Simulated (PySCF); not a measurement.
Molecule: SMILES C[Se@TB19](C)(Cl)Cl, C2H6Cl2Se.

Atoms are numbered as in `[CH3:1][Se@TB19:2]([CH3:3])([Cl:4])[Cl:5]`. Each H is labelled by its parent atom.

Geometry PBE0-D3(BJ)/def2-SVP throughout; GIAO in PySCF, gas phase, one conformer, non-relativistic; equivalent atoms averaged; functional PBE0.

Problem. How do the shifts δ (against TMS, Me2Se, HCl at the same level) depend on the basis set? (ppm; last column core-seconds on shared hosts with different chips, so compare them loosely)

Solution. 
```tsv
basis set	functions	C1	C3	Se2	Cl4	Cl5	H(C1)	H(C3)	core-s
STO-3G	52	37.1	31.4	114.9	791.1	283.2	2.90	1.48	3.5
pcSseg-0	81	65.4	45.1	539.6	888.0	752.2	3.75	1.75	8
6-31G	83	57.5	40.2	538.8	703.5	672.9	3.62	1.70	7.5
6-31G*	108	54.9	40.9	606.2	585.3	559.7	3.51	1.57	9.5
cc-pVDZ	121	57.0	42.0	599.5	592.2	571.0	3.61	1.53	12
def2-SVP	126	56.3	41.3	610.6	619.9	550.3	3.61	1.48	10
pcSseg-1	153	59.7	44.6	633.1	634.5	609.0	3.78	1.80	16
aug-cc-pVDZ	190	58.0	43.9	607.3	565.2	570.2	3.97	1.95	27
def2-TZVP	220	58.4	44.1	614.8	589.2	580.1	3.82	1.80	23
cc-pVTZ	255	57.9	43.6	612.0	551.2	543.8	3.85	1.81	41
pcSseg-2	305	59.8	44.8	641.9	580.9	571.0	3.81	1.79	56
```

Problem. Which nucleus moves most, in ppm?

Solution. Se2 (selenium bonded to 2 C, 2 Cl): from 114.9 ppm with STO-3G to 641.9 ppm with pcSseg-2. The smallest spread is 0.47 ppm, at H(C3). Proton shifts span only some 12 ppm, so a few tenths of a ppm matter as much there as several ppm in carbon.

Problem. Taking the largest basis, pcSseg-2 (305 functions), as the yardstick, rank the others by their worst heavy-atom deviation.

Solution. def2-TZVP 27.1 ppm (220 functions), cc-pVTZ 29.9 ppm (255 functions), aug-cc-pVDZ 34.6 ppm (190 functions), 6-31G* 35.6 ppm (108 functions), def2-SVP 39.0 ppm (126 functions), cc-pVDZ 42.4 ppm (121 functions), pcSseg-1 53.6 ppm (153 functions), 6-31G 122.5 ppm (83 functions), pcSseg-0 307.0 ppm (81 functions), STO-3G 526.9 ppm (52 functions).

Relativistic effects, spin–orbit coupling among them, are left out; they matter for Se and for the light atoms bonded to it.

A small basis that lands close on one nucleus may do so by chance; judge by the trend and by all nuclei.
